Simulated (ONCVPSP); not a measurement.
Pu (Z = 94): ONCV pseudisation with PBE, scalar-relativistic reference atom.

The input file (ONCVPSP 4.0.1):

```
# ATOM AND REFERENCE CONFIGURATION
# atsym  z   nc   nv     iexc    psfile
  Pu 94.00   13    4        4      upf
#
#   n    l    f
    1    0    2.00
    2    0    2.00
    2    1    6.00
    3    0    2.00
    3    1    6.00
    3    2   10.00
    4    0    2.00
    4    1    6.00
    4    2   10.00
    4    3   14.00
    5    0    2.00
    5    1    6.00
    5    2   10.00
    5    3    6.00
    6    0    2.00
    6    1    6.00
    7    0    2.00
#
# PSEUDOPOTENTIAL AND OPTIMIZATION
# lmax
    3
#
#   l,   rc,      ep,       ncon, nbas, qcut
    0    2.45    0.00    4    8    3.80
    1    1.80    0.00    3    7    4.40
    2    1.95    0.19    4    9    5.30
    3    1.30    0.00    4    8    8.40
#
# LOCAL POTENTIAL
# lloc, lpopt,  rc(5),   dvloc0
    4    5    1.25    6.00
#
# VANDERBILT-KLEINMAN-BYLANDER PROJECTORs
# l, nproj, debl
    0    3    3.20
    1    2    3.70
    2    3    2.20
    3    2    2.90
#
# MODEL CORE CHARGE
# icmod, fcfact, rcfact
    3    5.50    1.00
#
# LOG DERIVATIVE ANALYSIS
# epsh1, epsh2, depsh
   -3.00    5.00    0.02
#
# OUTPUT GRID
# rlmax, drl
    6.00    0.01
#
# TEST CONFIGURATIONS
# ncnf
    4
# nvcnf
#   n    l    f
    4
    5    3    6.00
    6    0    2.00
    6    1    6.00
    7    0    1.00
#
    4
    5    3    6.00
    6    0    2.00
    6    1    6.00
    7    0    0.00
#
    4
    5    3    5.00
    6    0    2.00
    6    1    6.00
    7    0    0.00
#
    5
    5    3    6.00
    6    0    2.00
    6    1    6.00
    7    0    1.00
    7    1    1.00
#
```

Command:

```bash
oncvpsp.x < Pu.dat > Pu.out
```

Resulting log (shortened: citation, most of the input echo, consistency checks and plot data are left out):

```
ONCVPSP  (Optimized Norm-Conservinng Vanderbilt PSeudopotential)
scalar-relativistic version 4.0.1

#   n    l    f        energy (Ha)
    1    0    2.00    -4.4985009E+03
    2    0    2.00    -8.4799848E+02
    2    1    6.00    -6.9838958E+02
    3    0    2.00    -2.1554321E+02
    3    1    6.00    -1.7426227E+02
    3    2   10.00    -1.3980678E+02
    4    0    2.00    -5.5572438E+01
    4    1    6.00    -4.2110240E+01
    4    2   10.00    -2.9025507E+01
    4    3   14.00    -1.5305102E+01
    5    0    2.00    -1.2397600E+01
    5    1    6.00    -8.1951349E+00
    5    2   10.00    -3.8944468E+00
    5    3    6.00    -7.2479263E-02
    6    0    2.00    -1.8012602E+00
    6    1    6.00    -8.2249646E-01
    7    0    2.00    -1.4156597E-01

Reference configufation results
  iterations    33
  all-electron total energy (Ha)   -2.95710494D+04

Begin loop to  construct optimized pseudo wave functions
and semi-local pseudopoentials for all angular momenta

   Wellstate for l =  0  n =  9
     eigenvalue =   3.0584
     asymptotic potential =   3.5584
     half-point radius =  3.9928

Calculating optimized projector #   1

 for l=   0

    Fraction of norm inside rc  0.974623
    Optimizing pswf for qcut=   3.79 a_B^-1,  ecut=   7.19 Ha
    Residual kinetic energy error=  1.87D-04 Ha

    Energy error per electron        Cutoff
         Ha          eV             Ha
         0.01000     0.27211        2.45
         0.00100     0.02721        4.98
         0.00010     0.00272       11.96
         0.00001     0.00027       29.55

Calculating optimized projector #   2

 for l=   0

    Fraction of norm inside rc  0.088077
    Optimizing pswf for qcut=   3.79 a_B^-1,  ecut=   7.19 Ha
    Residual kinetic energy error=  3.13D-04 Ha

    Energy error per electron        Cutoff
         Ha          eV             Ha
         0.01000     0.27211        2.16
         0.00100     0.02721        5.59
         0.00010     0.00272       12.53
         0.00001     0.00027       35.71

Calculating optimized projector #   3

 for l=   0

    Fraction of norm inside rc  0.148747
    Optimizing pswf for qcut=   3.79 a_B^-1,  ecut=   7.19 Ha
    Residual kinetic energy error=  3.25D-02 Ha

    Energy error per electron        Cutoff
         Ha          eV             Ha
         0.01000     0.27211        8.55
         0.00100     0.02721       23.38
         0.00010     0.00272       45.30
         0.00001     0.00027       51.38

   Wellstate for l =  1  n =  8
     eigenvalue =   2.8775
     asymptotic potential =   3.3775
     half-point radius =  3.2245

Calculating optimized projector #   1

 for l=   1

    Fraction of norm inside rc  0.564928
    Optimizing pswf for qcut=   4.40 a_B^-1,  ecut=   9.70 Ha
    Residual kinetic energy error=  2.88D-03 Ha

    Energy error per electron        Cutoff
         Ha          eV             Ha
         0.01000     0.27211        6.78
         0.00100     0.02721       21.54
         0.00010     0.00272       54.80

Calculating optimized projector #   2

 for l=   1

    Fraction of norm inside rc  0.094103
    Optimizing pswf for qcut=   4.40 a_B^-1,  ecut=   9.70 Ha
    Residual kinetic energy error=  1.82D-02 Ha

    Energy error per electron        Cutoff
         Ha          eV             Ha
         0.01000     0.27211       10.79
         0.00100     0.02721       30.36
         0.00010     0.00272       60.78
         0.00001     0.00027       80.19

WARNING wellstate: moderately localized bound state found for n= 6 l=  2
WARNING scattering state with energy  0.05000000
WARNING will be used for the first projector

   Wellstate for l =  2  n =  6
     eigenvalue =   0.0500
     asymptotic potential =   0.5500
     half-point radius =  3.8898

   Wellstate for l =  2  n =  8
     eigenvalue =   2.2500
     asymptotic potential =   2.7500
     half-point radius =  4.2055

   Wellstate for l =  2  n =  8
     eigenvalue =   4.4500
     asymptotic potential =   4.9500
     half-point radius =  3.1048

Calculating optimized projector #   1

 for l=   2

    Fraction of norm inside rc  0.256476
    Optimizing pswf for qcut=   5.30 a_B^-1,  ecut=  14.03 Ha
    Residual kinetic energy error=  1.12D-05 Ha

    Energy error per electron        Cutoff
         Ha          eV             Ha
         0.01000     0.27211        3.74
         0.00100     0.02721        5.54
         0.00010     0.00272       10.85
         0.00001     0.00027       15.00

Calculating optimized projector #   2

 for l=   2

    Fraction of norm inside rc  0.121941
    Optimizing pswf for qcut=   5.30 a_B^-1,  ecut=  14.03 Ha
    Residual kinetic energy error=  1.91D-03 Ha

    Energy error per electron        Cutoff
         Ha          eV             Ha
         0.01000     0.27211        5.50
         0.00100     0.02721       31.95
         0.00010     0.00272       98.46
         0.00001     0.00027      112.33

Calculating optimized projector #   3

 for l=   2

    Fraction of norm inside rc  0.132607
    Optimizing pswf for qcut=   5.30 a_B^-1,  ecut=  14.03 Ha
    Residual kinetic energy error=  2.97D-02 Ha

    Energy error per electron        Cutoff
         Ha          eV             Ha
         0.01000     0.27211       24.34
         0.00100     0.02721      114.09
         0.00010     0.00272      131.12
         0.00001     0.00027      173.86

   Wellstate for l =  3  n =  7
     eigenvalue =   2.8275
     asymptotic potential =   3.3275
     half-point radius =  3.3305

Calculating optimized projector #   1

 for l=   3

    Fraction of norm inside rc  0.528096
    Optimizing pswf for qcut=   8.41 a_B^-1,  ecut=  35.34 Ha
    Residual kinetic energy error=  2.00D-02 Ha

    Energy error per electron        Cutoff
         Ha          eV             Ha
         0.01000     0.27211       40.36
         0.00100     0.02721      144.66
         0.00010     0.00272      167.58
         0.00001     0.00027      246.27

Calculating optimized projector #   2

 for l=   3

    Fraction of norm inside rc  0.071740
    Optimizing pswf for qcut=   8.41 a_B^-1,  ecut=  35.34 Ha
    Residual kinetic energy error=  1.64D-02 Ha

    Energy error per electron        Cutoff
         Ha          eV             Ha
         0.01000     0.27211       37.19
         0.00100     0.02721       63.67
         0.00010     0.00272      112.48
         0.00001     0.00027      165.29

Construct Vanderbilt / Kleinmman-Bylander projectors

B matrix Hermiticity error, ll=   0
   1   2    1.5890E-04
   1   3    6.4766E-04
   2   3   -1.6344E-04

  Orthonormal projector coefficients  1.1491E+01  3.6705E+00  8.2767E-01

B matrix Hermiticity error, ll=   1
   1   2   -4.9994E-04

  Orthonormal projector coefficients  8.6948E+00  1.9869E+00

B matrix Hermiticity error, ll=   2
   1   2   -1.8168E-04
   1   3   -4.1614E-04
   2   3   -2.1078E-04

  Orthonormal projector coefficients -2.2419E+01  5.5109E+00  1.2046E+00

B matrix Hermiticity error, ll=   3
   1   2   -5.0972E-04

  Orthonormal projector coefficients -9.6771E+00 -5.4962E+00

Model core correction analysis
  based on d2Exc/dn_idn_j

d2excae - all-electron derivatives

   -1.419314D-02   -1.504283D-02   -1.200378D-02   -2.870063D-03
   -1.504264D-02   -2.216527D-02   -1.746910D-02   -1.288768D-03
   -1.200354D-02   -1.746904D-02   -1.960694D-02   -3.131296D-03
   -2.869362D-03   -1.288480D-03   -3.130241D-03   -2.445947D-02

d2excps - pseudofunction derivatives with no core correction

   -2.671160D-02   -2.431589D-02   -1.619360D-02   -3.474167D-03
   -2.431455D-02   -3.328641D-02   -1.758778D-02   -2.505023D-03
   -1.619359D-02   -1.758791D-02   -2.048409D-02   -3.196322D-03
   -3.473513D-03   -2.505128D-03   -3.195256D-03   -2.458517D-02

rms 2nd derivative error    5.545109E-03

rmatch, rhocmatch    1.1332    6.9960

Teter function model core charge with specified parameters

d2excps - pseudofunction derivatives with core correction

   -2.218800D-02   -2.074983D-02   -1.533855D-02   -3.180343D-03
   -2.074990D-02   -2.216324D-02   -1.671507D-02   -1.447418D-03
   -1.533841D-02   -1.671491D-02   -2.048210D-02   -3.107830D-03
   -3.179660D-03   -1.447132D-03   -3.106765D-03   -2.448484D-02

rms 2nd derivative error    3.096876E-03

Pseudoatom total energy  -71.835339

Diagnostic tests using Vanderbilt-Kleinman-Bylander pseudopotentials
  1 or more projectors used as specified by nproj input data

   l    rcore       rmatch      e in        delta e   norm test  slope test

   0   2.4515464   2.5259807  -1.8012602   0.0000009   1.0001650   1.0001543
   0   2.4515464   2.5259807  -0.1415660   0.0000009   1.0000222   1.0000185
   0   2.4515464   2.5259807   3.0584340  -0.0000626   1.0043833   1.0043833

   1   1.8069374   1.8617999  -0.8224965   0.0001144   1.0001087   1.0004086
   1   1.8069374   1.8617999   2.8775035   0.0000603   1.0005542   1.0005542

   2   1.9530657   2.0123650   0.0500000   0.0000093   1.0001473   1.0001473
   2   1.9530657   2.0123650   2.2500000   0.0000034   1.0003431   1.0003431
run_diag: lschvkbbe ERROR   3   4   2  60  4.45000000E+00  4.07974042E+00
   2   1.9530657   2.0123650   4.4500000  -0.3702596   0.0800960   0.0606585

   3   1.3003317   1.3398126  -0.0724793   0.0000322   1.0001862   1.0001369
   3   1.3003317   1.3398126   2.8275207   0.0000025   1.0006197   1.0006197

 Testing for bound ghosts
   n   l    E NL Schr. Eq   E Basis Diag.   E Cutoff

   1   0       -1.801259       -1.801250     58.52
   2   0       -0.141565       -0.126346     58.52

   2   1       -0.822382       -0.822049     67.94

       2                       -1.936061    144.79  WARNING - GHOST(-)
   3   2       -0.048365       -0.014044    144.79

   4   3       -0.072447       -0.059161    229.54

 Testing for highly-localized positive-energy ghosts
       l    <radius>/rc     E Basis Diag.   E Cutoff

       0        0.198165        3.089200     58.52  WARNING - GHOST(+)

       1        0.601565        5.278059     67.94  WARNING - GHOST(+)

Test configuration 0

   n   l     f        eae           eps        diff
   1   0  2.0000-4498.50086023
   2   0  2.0000 -847.99848020
   2   1  6.0000 -698.38958404
   3   0  2.0000 -215.54320970
   3   1  6.0000 -174.26227361
   3   2 10.0000 -139.80677946
   4   0  2.0000  -55.57243803
   4   1  6.0000  -42.11024041
   4   2 10.0000  -29.02550677
   4   3 14.0000  -15.30510162
   5   0  2.0000  -12.39759996
   5   1  6.0000   -8.19513492
   5   2 10.0000   -3.89444682
   5   3  6.0000   -0.07247926   -0.07244706    3.22D-05
   6   0  2.0000   -1.80126021   -1.80125928    9.32D-07
   6   1  6.0000   -0.82249646   -0.82238209    1.14D-04
   7   0  2.0000   -0.14156597   -0.14156511    8.63D-07

    Total energies and differences
      AE_ref= -2.95710494D+04  AE_tst= -2.95710494D+04  dif=  0.00D+00
      PS_ref= -7.18353392D+01  PS_tst= -7.18353392D+01  dif= -1.14D-13
      PSP excitation error=  1.14D-13

Test configuration 1

   n   l     f        eae           eps        diff
   1   0  2.0000-4498.72665127
   2   0  2.0000 -848.22317942
   2   1  6.0000 -698.61432638
   3   0  2.0000 -215.76691141
   3   1  6.0000 -174.48597504
   3   2 10.0000 -140.03051550
   4   0  2.0000  -55.79629313
   4   1  6.0000  -42.33411822
   4   2 10.0000  -29.24937385
   4   3 14.0000  -15.52886359
   5   0  2.0000  -12.62154630
   5   1  6.0000   -8.41932795
   5   2 10.0000   -4.11916589
   5   3  6.0000   -0.29809172   -0.29832807   -2.36D-04
   6   0  2.0000   -2.02932228   -2.02901068    3.12D-04
   6   1  6.0000   -1.05081741   -1.05048432    3.33D-04
   7   0  1.0000   -0.32805186   -0.32801241    3.94D-05

    Total energies and differences
      AE_ref= -2.95710494D+04  AE_tst= -2.95708168D+04  dif=  2.33D-01
      PS_ref= -7.18353392D+01  PS_tst= -7.16026103D+01  dif=  2.33D-01
      PSP excitation error= -1.43D-04

Test configuration 2

   n   l     f        eae           eps        diff
   1   0  2.0000-4498.98992567
   2   0  2.0000 -848.48494172
   2   1  6.0000 -698.87613484
   3   0  2.0000 -216.02736549
   3   1  6.0000 -174.74642569
   3   2 10.0000 -140.29101199
   4   0  2.0000  -56.05690746
   4   1  6.0000  -42.59475092
   4   2 10.0000  -29.50998567
   4   3 14.0000  -15.78934071
   5   0  2.0000  -12.88213240
   5   1  6.0000   -8.68016265
   5   2 10.0000   -4.38052676
   5   3  6.0000   -0.55909004   -0.55985022   -7.60D-04
   6   0  2.0000   -2.29366291   -2.29338651    2.76D-04
   6   1  6.0000   -1.31333919   -1.31266879    6.70D-04

    Total energies and differences
      AE_ref= -2.95710494D+04  AE_tst= -2.95703861D+04  dif=  6.63D-01
      PS_ref= -7.18353392D+01  PS_tst= -7.11716661D+01  dif=  6.64D-01
      PSP excitation error= -3.89D-04

Test configuration 3

psatom: WARNING lschvkbb convergence error n,l,iter=   4   3   3
ea(ii),et,emin,emax -7.244706E-02 -7.969177E-02 -7.969177E-02 -7.969177E-02
run_config: WARNING for fully non-local PS atom, stg. 1
 WARNING no output for configuration 4

Test configuration 4

   n   l     f        eae           eps        diff
   1   0  2.0000-4498.55606246
   2   0  2.0000 -848.05303751
   2   1  6.0000 -698.44414929
   3   0  2.0000 -215.59720266
   3   1  6.0000 -174.31626496
   3   2 10.0000 -139.86079309
   4   0  2.0000  -55.62658553
   4   1  6.0000  -42.16440426
   4   2 10.0000  -29.07966539
   4   3 14.0000  -15.35919413
   5   0  2.0000  -12.45187712
   5   1  6.0000   -8.24957072
   5   2 10.0000   -3.94923057
   5   3  6.0000   -0.12787947   -0.12809855   -2.19D-04
   6   0  2.0000   -1.85859585   -1.85853831    5.75D-05
   6   1  6.0000   -0.87973570   -0.87928265    4.53D-04
   7   0  1.0000   -0.17615041   -0.17611194    3.85D-05
   7   1  1.0000   -0.06140502   -0.06140892   -3.89D-06

    Total energies and differences
      AE_ref= -2.95710494D+04  AE_tst= -2.95709389D+04  dif=  1.10D-01
      PS_ref= -7.18353392D+01  PS_tst= -7.17248577D+01  dif=  1.10D-01
      PSP excitation error= -3.08D-05
```

Note: ghosts flagged at negative energy: d at -52.7 eV; GHOST(+) flagged for s at 84.1 eV, p at 143.6 eV. A true bound ghost makes a file unfit for plane-wave use.

The run took about 5.8 s on one core of a shared server CPU.
